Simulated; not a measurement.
Stretching the B1–Br3 bond in BBr2H (SMILES BrBBr) (multiplicity 1 held, fragments rigid). Energies count from the point at 1.902 Å.
Geometry at that point (charge 0, multiplicity 1):
```json
[
 {"atom": "B", "x (Å)": "-0.6232", "y (Å)": "-0.3810", "z (Å)": "-0.4127"},
 {"atom": "H", "x (Å)": "-1.4997", "y (Å)": "-0.9168", "z (Å)": "-0.9933"},
 {"atom": "Br", "x (Å)": "-0.3283", "y (Å)": "1.4775", "z (Å)": "-0.6876"},
 {"atom": "Br", "x (Å)": "0.4602", "y (Å)": "-1.3969", "z (Å)": "0.7750"}
]
```

R- and RO- levels are restricted; in cc, def2 and unpolarised 6-31G sets they are followed outwards from rest. Active spaces are followed from a long bond inwards. Levels need not reach the same state.

Correlated levels freeze the cores. Filled d and f shells under p-block atoms count as core.

Programs: an electronic-structure code (Gaussian orbitals).

R-PBE/cc-pVTZ gives 115.70 kcal/mol for the energy at R = 6.086 Å.

Question: Where do these levels fall relative to PBE: R-r2SCAN/cc-pVTZ, R-B3LYP/cc-pVTZ, R-wB97X-V/cc-pVTZ, R-MP2/cc-pVTZ, R-CCSD(T)/cc-pVTZ, SC-NEVPT2 on CASSCF(6,4)/cc-pVTZ, FIC-MRCISD+Q on CASSCF(6,4)/cc-pVTZ.

Answer: R-r2SCAN/cc-pVTZ 7.71; R-B3LYP/cc-pVTZ 7.80; R-wB97X-V/cc-pVTZ 43.57; R-MP2/cc-pVTZ 18.96; R-CCSD(T)/cc-pVTZ -101.09; SC-NEVPT2 on CASSCF(6,4)/cc-pVTZ -8.87; FIC-MRCISD+Q on CASSCF(6,4)/cc-pVTZ -12.10 kcal/mol. 4 of 7 lie above PBE; the widest gap is to R-CCSD(T)/cc-pVTZ. On a closed-shell reference CCSD(T) breaks down at so long a bond and its curve turns over, so its low value is a failure of the method, not the bond's true energy.

Doubts at one or more of the structures used: a restricted determinant that unrestricted orbitals would lower (R-PBE/cc-pVTZ, R-r2SCAN/cc-pVTZ, R-B3LYP/cc-pVTZ, R-wB97X-V/cc-pVTZ, R-MP2/cc-pVTZ, R-CCSD(T)/cc-pVTZ); other coupled-cluster roots lie near (R-CCSD(T)/cc-pVTZ); T1 above 0.05 (R-CCSD(T)/cc-pVTZ); active orbitals that take no part (SC-NEVPT2 on CASSCF(6,4)/cc-pVTZ, FIC-MRCISD+Q on CASSCF(6,4)/cc-pVTZ).

The program is an electronic-structure code.
